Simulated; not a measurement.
(MeCd-mu-OMe)2 (C4H12Cd2O2), 20 atoms. Hardware: 4 threads of Arm Neoverse V1 on a shared host.

In the def2 sets Cd takes a core potential; there is no spin–orbit coupling. Correlated methods freeze 6 core orbitals; core or outer-core shells of Cd are correlated, in sets that lack core-valence functions.

Problem. How many basis functions does each of these runs have, and roughly what does it cost? RPA@PBE/def2-TZVP, charge 0 singlet, energy, from earlier orbitals; ωB97X-V/def2-TZVP, charge 0 singlet, energy, from earlier orbitals; PBE-D4/def2-SVP, charge 0 singlet, energy, from earlier orbitals; r2SCAN-D4/def2-TZVP, charge 0 singlet, energy, from earlier orbitals; BLYP-D4/def2-TZVP, charge 0 singlet, energy, from earlier orbitals; MP2/def2-TZVP, charge 0 singlet, energy, from earlier orbitals; PBE-D4/def2-SVP, charge 0 singlet, relaxation, 15 steps; HF/STO-3G, charge 0 singlet, energy; r2SCANh-D4/def2-TZVP, charge 0 singlet, energy, from earlier orbitals; PBE-D4/def2-TZVP, charge 0 singlet, energy and forces, from earlier orbitals; PBE0-D4/def2-SVP, charge 0 singlet, energy, from earlier orbitals; PBE0-D4/def2-TZVP, charge 0 singlet, energy, from earlier orbitals.

Solution. Other jobs shared the machine, so times can vary by a factor of up to 3. A dash marks memory too small to be measured apart from the calling script's.

```
                                                                         run  functions  fitting or Cholesky vectors  wall time  peak host memory (GiB)
                                         HF/STO-3G, charge 0 singlet, energy         96                         1332      1.6 s                       –
            PBE-D4/def2-SVP, charge 0 singlet, energy, from earlier orbitals        206                         2230        4 s                       –
           PBE0-D4/def2-SVP, charge 0 singlet, energy, from earlier orbitals        206                         2304      6.5 s                    0.91
          BLYP-D4/def2-TZVP, charge 0 singlet, energy, from earlier orbitals        338                         2288        7 s                    0.59
PBE-D4/def2-TZVP, charge 0 singlet, energy and forces, from earlier orbitals        338                         2288        8 s                    0.59
        r2SCAN-D4/def2-TZVP, charge 0 singlet, energy, from earlier orbitals        338                         2288       14 s                    0.64
          PBE0-D4/def2-TZVP, charge 0 singlet, energy, from earlier orbitals        338                         2390       14 s                     1.3
              MP2/def2-TZVP, charge 0 singlet, energy, from earlier orbitals        338                         2556       17 s                     1.3
       r2SCANh-D4/def2-TZVP, charge 0 singlet, energy, from earlier orbitals        338                         2288       19 s                     1.3
          RPA@PBE/def2-TZVP, charge 0 singlet, energy, from earlier orbitals        338                         2556       31 s                     1.4
          ωB97X-V/def2-TZVP, charge 0 singlet, energy, from earlier orbitals        338                         2320       31 s                     1.6
                     PBE-D4/def2-SVP, charge 0 singlet, relaxation, 15 steps        206                         2230       49 s                       –
```
